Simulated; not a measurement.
Reactions of `[NH2][AlH2]`.

Isolated molecules relaxed with PBE0-D4/def2-TZVP; ΔE leaves out vibrations. CCSD(T)/CBS adds triple-zeta CCSD(T) − MP2 to the extrapolated MP2 energy (def2 sets, frozen cores). This one scheme is used for every species, atoms too. DFT in def2-TZVPP. Open shells (•) are unrestricted, without spin–orbit coupling. Spin–orbit coupling would lower the free atoms: a little for Cl. def2 core potentials past Kr. Bonds to I, In are less sure, by a few kJ/mol each and by 10 to 20 or more in all where they break to atoms, as the def2 sets lack core-valence functions. Each species was taken in one conformer, which may not be the lowest. Close contacts that the SMILES don't draw, and that count in the energies: In···F 2.49 Å in `CC(F)[SiH2][CH2][InH2]`.

| reaction | PBE-D4 (kJ/mol) | ωB97M-V (kJ/mol) |
| --- | --- | --- |
| `[NH2][AlH2]` + `[SiH3]N([SiH3])[Si]S` → `[NH2][AlH][N]([SiH3])[SiH3]` + `[SiH]S` | -8 | -14 |
| `[NH2][AlH2]` + `[SiH3]`• → `[NH2][AlH]`• + SiH₄ | -32 | -24 |
| `[NH2][AlH2]` + `CO[SiH2][SiH3]` → `[NH2][AlH][O][SiH2][SiH3]` + CH₄ | -253 | -262 |
| `[NH2][AlH2]` + `CC(F)[SiH2][CH2][InH2]` → `[AlH2][CH2][InH2]` + `CC(F)[SiH2]N` | 72 | 77 |
| `[NH2][AlH2]` + `C[CH2][AlH][SiH3]` → `C[CH]([AlH2])[AlH][SiH3]` + NH₃ | 80 | 88 |
| `[NH2][AlH2]` + `N=CC(N)BF` → `N=[CH][AlH][NH2]` + `NCBF` | -3 | -6 |
| `[NH2][AlH2]` + Cl• → `[NH2][AlH]`• + HCl | -95 | -66 |
| `[NH2][AlH2]` + `C=NBI` → `C=N[BH][AlH][NH2]` + HI | 61 | 78 |
| `[NH2][AlH2]` + `N#CC1CCCC1` → `N#[C][AlH2]` + `NC1CCCC1` | 99 | 95 |
| `[NH2][AlH2]` + `C[NH][Al]([CH3])[SiH3]` → `[CH3][Al]([AlH2])[SiH3]` + `CNN` | 331 | 366 |

Give the CCSD(T)/CBS values in the same order. (Best estimate.)

The program gave: -16, -28, -267, 80, 86, -8, -72, 79, 94, 362 kJ/mol.

Largest T1 diagnostic: 0.017, for `C=N[BH][AlH][NH2]`.

Wall-clock times of runs on species here (2 to 17 atoms): PBE-D4/def2-TZVPP single point (29 runs), 0.25 to 16 s each on 2 to 4 threads, plus one NVIDIA H100 GPU for 3 of the runs; PBE0-D4/def2-TZVP vibrational analysis (20 runs), 1.5 s to 7.4 min each on 2 to 4 threads, plus one NVIDIA H100 GPU for 2 of the runs. They ran on various AMD EPYC and Arm Neoverse processors (where recorded). Some hosts and some GPUs were shared, and the program was a development build.
